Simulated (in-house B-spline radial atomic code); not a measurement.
## BP86 excitations of Po⁴⁺

Method: BP86. Computed with a B-spline radial code for spherical atoms: linear response of the closed shell [Xe] 4f14 5d10 6s2 with the functional's adiabatic kernel; scalar-relativistic (spin-free one-electron X2C), finite nucleus, no spin-orbit coupling, no double excitations, S, P, D and F terms only; shells from n = 4 respond. Only terms of natural parity with L up to 3 were computed.

Spin-orbit coupling is strong here, so these LS terms don't match observed levels.

Command:
```bash
python run_td.py task.json out
```
Settings (radii: box in bohr, nucleus in fm):
```
Z                        84
electrons                80
configuration            [Xe] 4f14 5d10 6s2
hamiltonian              x2c
method                   b88,p86
box_radius               19.1
rms_radius               5.5628
intervals                70
```

Time taken, with all properties: 3.3 s on 1 thread of Intel(R) Xeon(R) Platinum 8488C (Sapphire Rapids), with other jobs on the host.

The lowest states, in the order of their Tamm-Dancoff energies; the method's threshold (minus the highest occupied level) is 53.94 eV. Labels give the largest channel, * marks a mixed state, and oscillator strengths are full-response dipole values. Semilocal kernels can invert the small singlet-triplet splittings of Rydberg terms. Energies in eV:

```
      state  full response  Tamm-Dancoff  oscillator strength
 6s → 6p 3P         13.234        13.311                    -
 6s → 6p 1P         16.287        16.749                 1.62
 6s → 6d 3D         29.423        29.442                    -
 6s → 6d 1D              ?             ?                    -
 6s → 7s 3S          30.75         30.75                    -
 6s → 7s 1S          31.20         31.23                    -
 6s → 5f 3F          32.06         32.13                    -
 6s → 5f 1F          33.19         33.21                    -
 5d → 6p 3P          33.36         33.39                    -
 5d → 6p 3F          33.78         33.79                    -
 5d → 6p 1F          34.03         34.04                    -
5d → 6p 1P*          34.98         35.05                 1.03
 6s → 7p 3P          35.37         35.37                    -
6s → 7p 1P*          35.72         35.83                  0.2
 6s → 7d 3D          40.80         40.81                    -
 6s → 7d 1D          40.93         40.94                    -
 6s → 8s 3S          40.94         40.95                    -
 6s → 8s 1S          41.04         41.05                    -
 6s → 6f 3F          41.93         41.93                    -
 6s → 6f 1F              ?             ?                    -
```

Where does 6s → 6f 1F lie?

At 42.06 eV in full response, 42.06 eV in Tamm-Dancoff.

Where does 6s → 6d 1D lie?

At 29.874 eV in full response, 29.895 eV in Tamm-Dancoff.

How large is the singlet-triplet splitting of 6s → 6p (P terms) in Tamm-Dancoff?

3.44 eV, from the unrounded values.

What polarisabilities and dispersion coefficient does the method give?

Dipole 7.341 bohr³, quadrupole 16.46 bohr⁵, C6 40.45 hartree·bohr⁶ for two such species.
